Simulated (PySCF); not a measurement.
# Exercise with solution: oscillator strength and radiative lifetime

Ga(H)2(Me)(OH2) (CH7GaO), SMILES O.[CH3][GaH2] (of its parts, which are bonded in the computed structure), neutral, multiplicity 1.

The structure is a stationary point at ωB97X-D3(BJ)/def2-SVP. The structure was generated by enumeration; whether it is a known compound was not checked.

PySCF with TDDFT-PBE/def2-SVPD puts the first singlet state with f over 0.02 at 6.81 eV (vertical), with the transition dipole (-0.544, 0.483, 0.000) in atomic units.

Problem. Find the oscillator strength, the wavelength and the radiative lifetime that this transition would have in vacuum if emission retraced absorption.

Solution. 
|μ|² = 0.5292 au, so |μ| = 1.85 D. ΔE = 6.81/27.211 = 0.2503 hartree. f = (2/3) ΔE |μ|² = 0.088 (the program prints 0.088).
λ = 1239.84/6.81 = 182 nm; ν = 54926 cm⁻¹.
Einstein's coefficient A = 0.6670 ν² f s⁻¹ (ν in cm⁻¹) = 1.8e8 s⁻¹, so τ = 1/A = 5.6 ns. This state is S6; the lower singlets have f = 0.006, 0.005, 0.011, 0.017, 0.007. The figure is the radiative limit of this one transition; relaxation, internal conversion, crossing to triplets and a medium change what is measured.
